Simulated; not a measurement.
Abstraction of H: GeH2(CH3)Cl + C2H6NSi → GeH2(CH2)Cl + C2H7NSi

Gas-phase species: GeH2(CH3)Cl, singlet; C2H6NSi `C=C[N][SiH3]`, doublet; GeH2(CH2)Cl, doublet; C2H7NSi `C=CN[SiH3]`, singlet. A radical takes H: the energy is the difference in strength between the C–H bond broken and the N–H bond made.

Shapes, held fixed at every level: PBE0-D4/def2-TZVP. Flexible molecules stand in one conformer, not always the lowest. Programs: an electronic-structure code. The zero-point and thermal change to 298 K, harmonic and unscaled (PBE0-D4/def2-TZVP), is +1.4 kJ/mol.

```json
{"level": "HF/def2-SVP", "kind": "Hartree–Fock", "ΔH(298 K) (kJ/mol)": "+57.7", "core time (sum over the molecules)": "–"}
{"level": "HF/def2-TZVPP", "kind": "Hartree–Fock", "ΔH(298 K) (kJ/mol)": "+58.6", "core time (sum over the molecules)": "–"}
{"level": "SPW92/def2-TZVPP", "kind": "LDA", "ΔH(298 K) (kJ/mol)": "+52.4", "core time (sum over the molecules)": "14 s"}
{"level": "PBE-D4/def2-TZVPP", "kind": "GGA", "ΔH(298 K) (kJ/mol)": "+56.8", "core time (sum over the molecules)": "27 s"}
{"level": "BHLYP-D4/def2-TZVPP", "kind": "global hybrid", "ΔH(298 K) (kJ/mol)": "+51.5", "core time (sum over the molecules)": "37 s"}
{"level": "PBE0-D4/def2-TZVPP", "kind": "global hybrid", "ΔH(298 K) (kJ/mol)": "+51.2", "core time (sum over the molecules)": "37 s"}
{"level": "B2PLYP/def2-TZVPP", "kind": "double hybrid", "ΔH(298 K) (kJ/mol)": "+50.0", "core time (sum over the molecules)": "57 s"}
```

B2PLYP/def2-TZVPP gives ΔH(298 K) = +50.0 kJ/mol; the levels span +50.0 to +58.6. The median of the levels is +52.4. No measured value is set beside it here. Spin contamination: C2H6NSi (⟨S²⟩ up to 0.94). Open shells run unrestricted. Relativity is left out for Ge. Outer-core shells of Ge are correlated, in sets that cover them unevenly. Core time is wall time times threads, on shared x86 and Arm servers, and rough.

Time and hardware: 32 timed runs behind this (inputs of 7 to 11 atoms) took 1.1 s to 1.8 min of wall time each (median 3.6 s), on 2 to 4 threads of various AMD EPYC and Intel Xeon processors (where recorded), plus one NVIDIA H100 GPU for 2 of the runs. Among them: PBE-D4/def2-TZVPP single point (4 runs), 1.9 to 2.7 s each on 2 to 4 threads; PBE0-D4/def2-TZVP vibrational analysis (4 runs), 59 s to 1.7 min each on 2 to 4 threads, plus one NVIDIA H100 GPU for one of the runs. The times give a sense of scale, and aren't a controlled comparison. Some hosts and some GPUs were shared, and the program was a development build.
